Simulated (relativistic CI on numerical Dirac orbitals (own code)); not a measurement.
Calculated levels, At53+

Computed by Dirac-Coulomb-Breit CI, separate exchange-only KLI orbitals for each configuration, model QED (radiative potential, 1s self-energy scaled to tabulated hydrogen-like ionisation energies), unscaled Slater integrals (own radial code, finite nucleus).

CI space (outside the closed core [Ar] 3d10): 4s2.4p2, 4s.4p3, 4s2.4p.4d, 4p4, 4s2.4d2, 4s2.4p.4f, 4s.4p2.4d, 4s2.4f2, 4s.4p2.4f, 4p2.4d2, 4s2.4d.4f, 4p3.4d, 4s.4p.4d2, 4p2.4f2, 4p3.4f, 4s.4p.4d.4f. Levels of other configurations are missing.

| No. | Configuration | Term | J | E (10³ cm⁻¹) | % | Lifetime (s) | jj configuration (%) |
| --- | --- | --- | --- | --- | --- | --- | --- |
| 41 | 4s.4p2(3P)<2P>.4d | 3F | 2 | 5859.7 | 65 | 6.39e-13 | 4s 4p1/2 4p3/2 4d3/2 (91) |
| 42 | 4s.4p2(3P)<4P>.4d | 3D | 3 | 5895.1 | 32 | 3.21e-13 | 4s 4p1/2 4p3/2 4d3/2 (89) |
| 43 | 4s.4p2(1D)<2D>.4d | 3P | 1 | 5903.4 | 22 | 3.29e-13 | 4s 4p1/2 4p3/2 4d3/2 (97) |
| 44 | 4s.4p2(1D)<2D>.4d | 3D | 2 | 5910.7 | 30 | 2.69e-13 | 4s 4p1/2 4p3/2 4d3/2 (92) |
| 45 | 4s.4p2(3P)<2P>.4d | 3D | 1 | 5927.8 | 38 | 3.74e-13 | 4s 4p1/2 4p3/2 4d3/2 (96) |
| 46 | 4s.4p2(1D)<2D>.4d | 3G | 3 | 5940.1 | 44 | 3.99e-13 | 4s 4p1/2 4p3/2 4d3/2 (94) |
| 47 | 4s.4p3(2P°) | 3P° | 2 | 5951.5 | 49 | 5.24e-13 | 4s 4p3/2^3 (96) |
| 48 | 4s.4p2(3P)<4P>.4d | 5D | 4 | 5991.3 | 48 | 9.96e-11 | 4s 4p1/2 4p3/2 4d5/2 (99) |
| 49 | 4s.4p2(1D)<2D>.4d | 3D | 1 | 6047.9 | 49 | 2.08e-13 | 4s 4p1/2 4p3/2 4d3/2 (86) |
| 50 | 4s.4p2(1D)<2D>.4d | 3P | 0 | 6086.9 | 75 | 2.21e-13 | 4s 4p1/2 4p3/2 4d3/2 (83) |
| 51 | 4s.4p2(3P)<2P>.4d | 3F | 2 | 6096.4 | 35 | 1.88e-13 | 4s 4p1/2 4p3/2 4d3/2 (83) |
| 52 | 4s.4p2(1D)<2D>.4d | 3G | 5 | 6097.3 | 59 | 4.29e-11 | 4s 4p1/2 4p3/2 4d5/2 (98) |
| 53 | 4s.4p2(3P)<4P>.4d | 3P | 2 | 6106.6 | 36 | 1.16e-12 | 4s 4p1/2 4p3/2 4d5/2 (92) |
| 54 | 4s.4p3(2P°) | 1P° | 1 | 6108.4 | 37 | 2.49e-13 | 4s 4p3/2^3 (97) |
| 55 | 4s.4p2(3P)<4P>.4d | 3F | 3 | 6166.1 | 42 | 1.27e-12 | 4s 4p1/2 4p3/2 4d5/2 (93) |
| 56 | 4s.4p2(3P)<4P>.4d | 3P | 1 | 6213.8 | 41 | 8.86e-13 | 4s 4p1/2 4p3/2 4d5/2 (82) |
| 57 | 4s.4p2(1D)<2D>.4d | 3D | 3 | 6214.8 | 59 | 8.74e-13 | 4s 4p1/2 4p3/2 4d5/2 (93) |
| 58 | 4s.4p2(1D)<2D>.4d | 1G | 4 | 6233.4 | 44 | 1.75e-12 | 4s 4p1/2 4p3/2 4d5/2 (92) |
| 59 | 4s.4p2(1D)<2D>.4d | 1D | 2 | 6236.5 | 35 | 1.10e-12 | 4s 4p1/2 4p3/2 4d5/2 (89) |
| 60 | 4s.4p2(3P)<2P>.4d | 3D | 3 | 6289.1 | 41 | 4.55e-13 | 4s 4p1/2 4p3/2 4d5/2 (95) |
| 61 | 4s.4p2(3P)<2P>.4d | 3F | 4 | 6301.7 | 52 | 6.28e-13 | 4s 4p1/2 4p3/2 4d5/2 (92) |
| 62 | 4s.4p2(3P)<4P>.4d | 3D | 1 | 6308.1 | 41 | 8.42e-13 | 4s 4p1/2 4p3/2 4d5/2 (94) |
| 63 | 4s.4p2(1S)<2S>.4f | 3F° | 2 | 6316.8 | 42 | 1.63e-12 | 4s 4p1/2^2 4f5/2 (98) |
| 64 | 4s.4p2(1S)<2S>.4f | 3F° | 3 | 6323.4 | 28 | 2.35e-12 | 4s 4p1/2^2 4f5/2 (95) |
| 65 | 4s.4p2(1D)<2D>.4d | 3P | 1 | 6370.8 | 29 | 6.87e-13 | 4s 4p1/2 4p3/2 4d5/2 (96) |
| 66 | 4s.4p2(3P)<4P>.4d | 3P | 0 | 6379.3 | 47 | 7.04e-13 | 4s 4p1/2 4p3/2 4d5/2 (88) |
| 67 | 4s.4p2(1D)<2D>.4d | 3D | 2 | 6382.7 | 45 | 5.10e-13 | 4s 4p1/2 4p3/2 4d5/2 (93) |
| 68 | 4s.4p2(1D)<2D>.4d | 1F | 3 | 6399.2 | 42 | 4.32e-13 | 4s 4p1/2 4p3/2 4d5/2 (92) |
| 69 | 4s.4p2(3P)<2P>.4d | 3P | 2 | 6424.4 | 40 | 3.46e-13 | 4s 4p1/2 4p3/2 4d5/2 (92) |
| 70 | 4s.4p2(1S)<2S>.4f | 3F° | 4 | 6429.8 | 36 | 3.27e-12 | 4s 4p1/2^2 4f7/2 (98) |
| 71 | 4s.4p2(3P)<4P>.4f | 3G° | 3 | 6461.5 | 26 | 2.92e-12 | 4s 4p1/2^2 4f7/2 (94) |
| 72 | 4s2.4d2 | 3F | 2 | 6549.5 | 64 | 1.42e-13 | 4d3/2^2 (87) |
| 73 | 4s2.4d2 | 3P | 0 | 6637.1 | 62 | 1.42e-13 | 4d3/2^2 (88) |
| 74 | 4s2.4d2 | 3F | 3 | 6824.6 | 68 | 3.37e-13 | 4d3/2 4d5/2 (68) |
| 75 | 4s2.4d2 | 1G | 4 | 6839.1 | 48 | 3.95e-13 | 4d3/2 4d5/2 (61) |
| 76 | 4s2.4d2 | 3P | 2 | 6873.3 | 33 | 2.88e-13 | 4d3/2 4d5/2 (73) |
| 77 | 4s2.4d2 | 3P | 1 | 6905.4 | 90 | 2.44e-13 | 4d3/2 4d5/2 (90) |
| 78 | 4p3(2D°).4d | 3F° | 2 | 6909.2 | 29 | 1.28e-12 | 4p3/2 4d3/2 (91) |
| 79 | 4s2.4p.4f | 3F | 3 | 6925.5 | 29 | 6.42e-13 | 4p3/2 4f5/2 (68) |
| 80 | 4p3(2P°).4d | 3P° | 0 | 6944.7 | 58 | 1.06e-12 | 4p3/2 4d3/2 (93) |
| 81 | 4s2.4p.4f | 3D | 2 | 6955.1 | 40 | 9.70e-13 | 4p3/2 4f5/2 (79) |
| 82 | 4s2.4p.4f | 3D | 1 | 6969.0 | 96 | 2.38e-12 | 4p3/2 4f5/2 (96) |
| 83 | 4s2.4p.4f | 3F | 4 | 6973.8 | 59 | 1.67e-12 | 4p3/2 4f7/2 (64) |
| 84 | 4p3(2P°).4d | 3D° | 1 | 6974.0 | 31 | 8.25e-13 | 4p3/2 4d3/2 (94) |
| 85 | 4p3(2P°).4d | 3F° | 3 | 6991.1 | 26 | 6.47e-13 | 4p3/2 4d3/2 (89) |

Energies count from the lowest computed level; ° marks odd parity; lifetimes are radiative, by E1, M1, E2, M2 decay to levels of this space only. Percentages are summed over parent terms; the parents shown are those of the largest component, closed shells are left out there, and <> holds an intermediate term. Filled j subshells are mostly left out of the jj labels.

The mean weight of the leading LS term, summed over parents, in these 45 levels is 45 %, and that of the leading jj configuration (from the same eigenvectors) 89 %, so jj coupling describes them better and the LS labels are nominal.

At this charge energies of transitions that change n are usually good to better than 1 %, and those within a shell (Δn = 0) to a few per cent.

LS names give the leading component of a level, which can be under half, so a name can repeat, a term be missing and a line seem to break the LS rules.

Time and hardware: the run behind this took 1.4 s (wall time) on one thread (processor not recorded).
